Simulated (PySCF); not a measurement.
## No⁵⁶⁺: ionisation energy

No⁵⁶⁺ [Kr] 4d10 (1S) → No⁵⁷⁺ [Kr] 4d9 (2D), as a difference of total energies. All numbers are calculated (PySCF 2.14, the spin-free X2C one-electron Hamiltonian (Gaussian nucleus), in an even-tempered Gaussian basis (18 s from 8.3 bohr⁻², ratio 2.5; 14 p from 11 bohr⁻², ratio 2.5; 8 d from 11 bohr⁻², ratio 2.5; 4 f from 52 bohr⁻², ratio 2.7; 3 g from 78 bohr⁻², ratio 2.7)). The calculations carry no spin-orbit coupling.

```tsv
method	ionisation energy (eV)
UHF	3666.0
r2SCAN0	3667.4
r2SCANh	3667.2
```

Breit and QED terms and the two-electron picture change are absent.

The reference lies between the lowest fine-structure levels, while these numbers refer to the centres of the terms.

For comparison: 3627 ± 5 eV (theoretical estimate listed by NIST; NIST Atomic Spectra Database, ionization energies).
